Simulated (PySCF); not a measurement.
[Cr(NCSe)4]2-: what the settings change

The complex [Cr(NCSe)4]2- (charge -2) contains Cr(II), shell d4. The structure is a PBE0-D3(BJ)/def2-SVP, IEF-PCM water geometry optimised for multiplicity 5; coordination square planar, point group Cs, metal–donor distances 2.01 Å.

```
13

Cr    0.0000    0.0000    0.0000
N     2.0111    0.0000    0.0915
C     3.1828    0.0000    0.2012
Se    4.9456    0.0000    0.3661
N    -2.0093    0.0000    0.0914
C    -3.1804    0.0000    0.2060
Se   -4.9423    0.0000    0.3817
N     0.0027    2.0095   -0.0961
C     0.0129    3.1797   -0.2194
Se    0.0297    4.9399   -0.4097
N     0.0027   -2.0095   -0.0961
C     0.0129   -3.1797   -0.2194
Se    0.0297   -4.9399   -0.4097
```

Method (PySCF 2.14, density fitting): CASSCF(4,5) with orbitals averaged over all microstates of the shell, strongly contracted NEVPT2 on the averaged canonical orbitals; basis x2c-TZVPall on the metal, x2c-SVPall elsewhere; spin-free X2C; IEF-PCM water; spin-orbit coupling by state interaction with the mean-field operator over all roots.

Base run: NEVPT2 ground state 5A', next 3A' at 18044, then a 2S+1 = 3 state (69 % 3H) at 18309 cm⁻¹, B(CASSCF) 934, ζ 228 cm⁻¹, D -1.48 cm⁻¹, g 1.982 1.998 1.998, μeff(300 K) 4.89 μB.

Q: What happens with orbitals averaged over the highest spin alone?

A: NEVPT2 ground state 5A', next 3A' at 18273, then a 2S+1 = 3 state (70 % 3H) at 18488 cm⁻¹, B(CASSCF) 971, ζ 235 cm⁻¹, D -1.57 cm⁻¹, g 1.980 1.997 1.997, μeff(300 K) 4.89 μB.

NEVPT2 lifts 5A'' from 16395 to 19996 cm⁻¹; on the d shell alone such lifts tend to overshoot. The geometry optimisation stopped short of its thresholds.

Cost: of two timed runs behind this (inputs of 13 atoms), the shorter needed 1.7 min of wall time and the longer 2.4 min, on one thread of Intel Xeon Platinum 8488C. The hosts were shared with other jobs.
